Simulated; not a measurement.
`[F][Sn-]1[O]C=CC=[O+]1` + H–F → `[F][Sn][F]` + `O=C/C=C\O` at 700 K and 1 bar (ligand exchange at the Sn–O bond).

Program: an electronic-structure code. Geometries: PBE0-D4/def2-TZVP. ΔE: electronic, gas phase. CBS: MP2 limit from def2 TZ/QZ plus the TZ coupled-cluster correction, frozen cores. This one scheme is used for every species. Elements past krypton have def2 core potentials. For Sn outer-core shells are correlated without core-valence functions, which leaves a few kJ/mol of doubt a bond. Each species was taken in one conformer, which may not be the lowest.

```json
{"species": "`[F][Sn-]1[O]C=CC=[O+]1`", "CCSD(T)/CBS energy (Eh)": "-580.20750", "H − E (kJ/mol)": "235.9", "S (J/(mol·K))": "491.3"}
{"species": "H–F", "CCSD(T)/CBS energy (Eh)": "-100.39570", "H − E (kJ/mol)": "45.2", "S (J/(mol·K))": "198.5"}
{"species": "`[F][Sn][F]`", "CCSD(T)/CBS energy (Eh)": "-413.70076", "H − E (kJ/mol)": "42.3", "S (J/(mol·K))": "327.6"}
{"species": "`O=C/C=C\\O`", "CCSD(T)/CBS energy (Eh)": "-266.88308", "H − E (kJ/mol)": "235.0", "S (J/(mol·K))": "375.8"}
```

H − E and S are ideal-gas, rigid-rotor, harmonic terms from PBE0-D4/def2-TZVP, for one conformer and one mirror image of each species. 1 Eh = 2625.50 kJ/mol, R = 8.31446 J/(mol·K).

By hand: ΔE, ΔH, ΔS and ΔG.

ΔE = (-413.70076) + (-266.88308) − (-580.20750) − (-100.39570) = 0.01936 Eh = 50.8 kJ/mol. Δ(H − E) = 42.3 + 235.0 − 235.9 − 45.2 = -3.8, so ΔH = 47.0 kJ/mol. ΔS = 327.6 + 375.8 − 491.3 − 198.5 = 13.6 J/(mol·K). ΔG = 47.0 − 700 × (13.6)/1000 = 37.5 kJ/mol.

By hand: the equilibrium constant, and the temperature at which ΔG would vanish if ΔH and ΔS stayed fixed.

log₁₀ K = −ΔG/(RT ln 10) = -2.8. ΔG = 0 at ΔH/ΔS = 3456 K, far beyond where these terms or the molecules hold.

The number of gas molecules stays the same, so ΔS is small and ΔH decides. A doubt of 5 kJ/mol in ΔE shifts log₁₀ K by 0.4 here. Other conformers and mirror images would add mixing entropy, several J/(mol·K) or more a flexible species. These are equilibria of isolated gas molecules and say nothing of rates. Largest T1 diagnostic: 0.019 (customary marks: 0.02 for closed shells, 0.045 for open ones).

Wall times of runs on species here (2 to 10 atoms): PBE0-D4/def2-TZVP relaxation (4 runs), 0.76 to 52 s each; PBE0-D4/def2-TZVP vibrational analysis (4 runs), 1.2 s to 3.6 min each. They ran on 2 to 4 threads of Arm Neoverse V1 or Arm Neoverse V2 (where recorded). Some hosts were shared with other jobs. The program was a development build.
